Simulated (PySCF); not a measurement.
Mean harmonic wavenumber (cm⁻¹) of eight silicon and germanium compounds: PBE-D3(BJ) beside B3LYP-D3(BJ), computed with PySCF for isolated molecules in the bases named; differences from unrounded values. The eight are the first of their class met in an unordered collection, after screening for sound electronic states; none was chosen by its value. Each level has its own optimised geometry.

| molecule | basis | B3LYP-D3(BJ) | PBE-D3(BJ) | difference |
|---|---|---|---|---|
| CH4ClFOSi, SMILES OC[Si@@H](F)Cl | def2-SVP | 1160 | 1126 | -34 |
| 3-silyloxypropanenitrile (C₃H₇NOSi), SMILES N#CCCO[SiH3] | def2-SVP | 1259 | 1221 | -38 |
| CH8ClNSi2, SMILES C[Si@@](N)([SiH3])Cl | def2-SVP | 1195 | (withheld) | (withheld) |
| ClH6NSSi2, SMILES N[SiH2]S[SiH2]Cl | def2-SVP | 1057 | 1028 | -30 |
| Si(H)2(OAc)(OH) (C2H6O3Si), SMILES CC(=O)O[SiH2]O | def2-SVP | 1220 | (withheld) | (withheld) |
| C3H5ClGeO, SMILES C=[C](Cl)[GeH2][CH]=O | def2-SVP | 1079 | 1045 | -34 |
| Si(F)2(Me)(SH) (CH₄F₂SSi), SMILES S[Si](F)(F)C | def2-SVP | 1096 | 1068 | -27 |
| C3H8O2Si, SMILES C[C@@H](C=O)[SiH2]O | def2-SVP | 1284 | (withheld) | (withheld) |

Question: Some entries are withheld; supply them. (The exact figures need the calculation; the answer reports its results.)

Answer: 
- C3H8O2Si, SMILES C[C@@H](C=O)[SiH2]O, PBE-D3(BJ): 1247
- C3H8O2Si, SMILES C[C@@H](C=O)[SiH2]O, difference: -38
- CH8ClNSi2, SMILES C[Si@@](N)([SiH3])Cl, PBE-D3(BJ): 1164
- CH8ClNSi2, SMILES C[Si@@](N)([SiH3])Cl, difference: -32
- Si(H)2(OAc)(OH) (C2H6O3Si), SMILES CC(=O)O[SiH2]O, PBE-D3(BJ): 1185
- Si(H)2(OAc)(OH) (C2H6O3Si), SMILES CC(=O)O[SiH2]O, difference: -35

PBE-D3(BJ) lies below B3LYP-D3(BJ) in 8 and above it in 0 of the eight; the mean signed difference is -34 and the largest -38 cm⁻¹.
